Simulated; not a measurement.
Reaction (substitution at a C–Sn bond): `B[CH2][SnH2][Cl]` + `[OH][Al]([F])[SH]` → `BC[O][Al]([F])[SH]` + `[Cl][SnH3]`

Computed with an electronic-structure code on PBE0-D4/def2-TZVP structures; ΔE is electronic, products minus reactants. CCSD(T)/CBS is the MP2 limit (def2-TZVPP, def2-QZVPP) plus CCSD(T) − MP2 in def2-TZVPP, frozen cores. DFT in def2-TZVPP. B3LYP here is the variant with VWN-RPA as its local correlation; programs differ in this. Elements past krypton have def2 core potentials. For Sn outer-core shells are correlated without core-valence functions, which leaves a few kJ/mol of doubt a bond. One conformer a species, not always the lowest.

| level | ΔE (kJ/mol) | difference from CCSD(T)/CBS |
| --- | --- | --- |
| r2SCAN-D4 | 116.5 | -13.4 |
| B3LYP-D4 | 108.6 | -21.3 |
| ωB97X-V | 106.1 | -23.8 |
| ωB97M-V | 113.2 | -16.7 |
| B2PLYP | 115.5 | -14.4 |
| PBE | 113.9 | -16.0 |
| r2SCAN | 116.3 | -13.6 |
| PBE0 | 114.0 | -15.9 |
| B3LYP | 105.7 | -24.2 |
| MP2/def2-TZVPP | 136.7 | 6.8 |
| SCS-MP2/def2-TZVPP | 124.6 | -5.3 |
| CCSD(T)/def2-TZVPP | 122.4 | -7.5 |
| HF/def2-QZVPP | 92.6 | -37.3 |
| MP2/def2-QZVPP | 141.1 | 11.2 |
| MP2/CBS(def2) | 144.2 | 14.3 |
| CCSD/CBS(def2) | 125.5 | -4.4 |
| CCSD(T)/CBS | 129.9 | 0 |

Largest T1 diagnostic among the species: 0.012.

In def2-TZVPP, CCSD(T) changes the Hartree–Fock value by +30.1 kJ/mol (the triples alone add +4.4 kJ/mol) and MP2 changes it by +44.4 kJ/mol.

CCSD(T)/CBS has its own doubt, a few kJ/mol and more with outer-core shells, so smaller differences from it don't rank the levels.

Wall times of runs on species here (5 to 11 atoms): PBE0-D4/def2-TZVPP single point (4 runs), 1.1 to 4 s each on 2 to 4 threads; B97M-V/def2-TZVPP single point (2 runs), 2.7 to 7.5 s each on 2 threads; MP2/def2-QZVPP single point (4 runs), 4.4 to 28 s each on 2 to 4 threads; CCSD(T)/def2-TZVPP single point (4 runs), 5.5 s to 4.5 min each on 2 to 4 threads. The processor was Arm Neoverse V1 (where recorded). Some hosts were shared with other jobs. The program was a development build.
